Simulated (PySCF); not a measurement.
Several species in one continuum solvent.

All values: wB97X-D/pcSseg-2 (PySCF, non-relativistic), each on one gas-phase PBE0-D3(BJ)/def2-TZVP geometry that isn't relaxed in the solvent. The solvent is an IEF-PCM continuum (cavity from Bondi-type radii × 1.2). The model holds no explicit solvent molecules, cavitation or dispersion.

Task: Order them by E(solvent) − E(gas) in chloroform (ε = 4.711), most negative first (kcal/mol).
A. `[O:1]=[S:2](=[O:3])([Cl:4])[c:5]1[cH:6][cH:7][cH:8][s:9]1` with O1–S2–C5–C6 155°
B. `[CH2:1]=[CH:2][S:3][C:4]#[N:5]` with C1–C2–S3–C4 0°
C. isothiazole, `c1cnsc1`
D. `[CH3:1][N:2]1[CH2:3][CH2:4][N:5]([CH3:6])[C:7]1=[O:8]` with C1–N2–C3–C4 173°, N2–C3–C4–N5 -27°, C3–C4–N5–C6 173°, C4–N5–C7–O8 171° (1,3-dimethyl-2-imidazolidione)

Result: D (-5.6), A (-4.9), B (-3.8), C (-3.1).

```csv
SMILES,charge,ΔE (kcal/mol),polarisation term (kcal/mol),HOMO shift (eV),dipole gas (D),dipole solvent (D),atoms
CN1CCN(C)C1=O,0,-5.6,-6.6,+0.09,4.07,5.17,18
O=S(=O)(Cl)c1cccs1,0,-4.9,-5.6,+0.24,5.22,6.33,12
C=CSC#N,0,-3.8,-4.4,+0.14,3.69,4.56,8
c1cnsc1,0,-3.1,-3.6,+0.04,2.52,3.20,8
```

The polarisation term is half the interaction of the solute with the induced surface charges.

The pairwise dispersion term of wB97X-D wasn't added to the energies; at a given geometry it leaves orbitals and properties as they are.

Timing: 8 timed runs behind this (wB97X-D/pcSseg-2 NMR shielding; inputs of 8 to 18 atoms) took 15 to 66 s of wall time each (median 33 s), on 1 to 2 threads of various AMD EPYC and Intel Xeon processors. The hosts were shared with other jobs, which can slow a run.
